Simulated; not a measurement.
Ge2+, configuration [Ar] 3d10 4s2 (the NIST ground configuration).

Calculated with a radial shooting solver on a logarithmic mesh with Libxc functionals: scalar-relativistic Kohn-Sham, LDA (Slater exchange, Perdew-Wang correlation), spin-polarised, spherical densities, finite nucleus; Fermi nuclear charge, rms radius 4.0742 fm.

Energy parts (hartree):
| part | energy |
|---|---|
| total | -2095.02902 |
| kinetic | 2132.19737 |
| electron-nucleus | -5030.48001 |
| Hartree | 879.26954 |
| exchange-correlation | -76.01592 |

Orbitals (lengths in bohr, moments of r in powers of bohr; <r^-3> diverges for s and p1/2; r(max) is where P^2 peaks):
| orbital | occ. | eigenvalue (hartree) | <r^-3> | <r> | <1/r> | r(max) |
|---|---|---|---|---|---|---|
| 1s | 2 | -402.8230 | - | 0.04707 | 32.33 | 0.03078 |
| 2s | 2 | -51.06456 | - | 0.2104 | 7.094 | 0.1763 |
| 2p | 6 | -44.76782 | 993.1 | 0.1839 | 6.963 | 0.1412 |
| 3s | 2 | -6.90184 | - | 0.6254 | 2.282 | 0.5429 |
| 3p | 6 | -4.97787 | 135.0 | 0.6476 | 2.130 | 0.5430 |
| 3d | 10 | -1.82089 | 14.27 | 0.7321 | 1.787 | 0.5015 |
| 4s | 2 | -1.08894 | - | 1.933 | 0.6785 | 1.667 |

The highest occupied level is 4s at -29.631 eV. The density falls to 0.001 e/bohr^3 at r = 3.40 bohr. The electron density at the nucleus is 3.194e+04 e/bohr^3 (large components only).

Time and hardware: the run behind this needed 0.14 s of wall time on one thread (processor not recorded).
